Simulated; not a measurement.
The numbers below are computed, except where a source is named.
Dy+, 65 electrons, occupied as [Xe] 4f10 6s1 (the NIST ground configuration).

Level of theory: Dirac Kohn-Sham, LDA (Slater exchange, Perdew-Wang correlation), spin-unpolarised, spherical densities, point nucleus; open shells are shared between the two j in proportion to 2j + 1; speed of light set to 411.108 atomic units (3 times the physical value, a model run) (a radial shooting solver on a logarithmic mesh with Libxc functionals).

Energy parts (hartree):
total: -11689.7930
kinetic: 11790.6121
electron-nucleus: -27868.3539
Hartree: 4634.3412
exchange-correlation: -246.3924

Orbitals (lengths in bohr, moments of r in powers of bohr):
orbital     occ.  eigenvalue (hartree)      <r>   <1/r>  small-component weight
1s1/2          2             -1855.840  0.02280   66.27                6.37e-03
2s1/2          2             -298.7313  0.09681   15.48                1.38e-03
2p1/2          2             -284.7442  0.08190   15.51                1.39e-03
2p3/2          4             -281.8941  0.08264   15.31                1.38e-03
3s1/2          2             -66.27563   0.2496   5.839                4.43e-04
3p1/2          2             -59.99499   0.2393   5.782                4.38e-04
3p3/2          4             -59.40925   0.2407   5.731                4.35e-04
3d3/2          4             -47.76045   0.2129   5.636                4.23e-04
3d5/2          6             -47.61338   0.2133   5.621                4.22e-04
4s1/2          2             -12.96070   0.5629   2.489                1.40e-04
4p1/2          2             -10.47536   0.5751   2.394                1.31e-04
4p3/2          4             -10.34566   0.5784   2.376                1.30e-04
4d3/2          4              -5.92481   0.6106   2.167                1.11e-04
4d5/2          6              -5.89762   0.6118   2.161                1.11e-04
4f5/2    4.28571              -0.48167   0.8301   1.607                6.64e-05
4f7/2    5.71429              -0.47776   0.8319   1.604                6.62e-05
5s1/2          2              -1.80254    1.391  0.9432                2.76e-05
5p1/2          2              -1.14783    1.579  0.8243                2.13e-05
5p3/2          4              -1.13163    1.590  0.8176                2.10e-05
5d3/2          0              -0.28123    2.688  0.4857                7.35e-06
5d5/2          0              -0.28007    2.697  0.4841                7.30e-06
6s1/2          1              -0.31399    3.890  0.3218                3.62e-06
6p1/2          0              -0.20635    4.788  0.2600                2.42e-06
6p3/2          0              -0.20488    4.814  0.2586                2.40e-06

The highest occupied level is 6s1/2 at -8.544 eV. The density falls to 0.001 e/bohr^3 at r = 4.49 bohr.

Timing: the run behind this took 0.21 s on one thread of Arm Neoverse V2. The host was shared with other jobs.
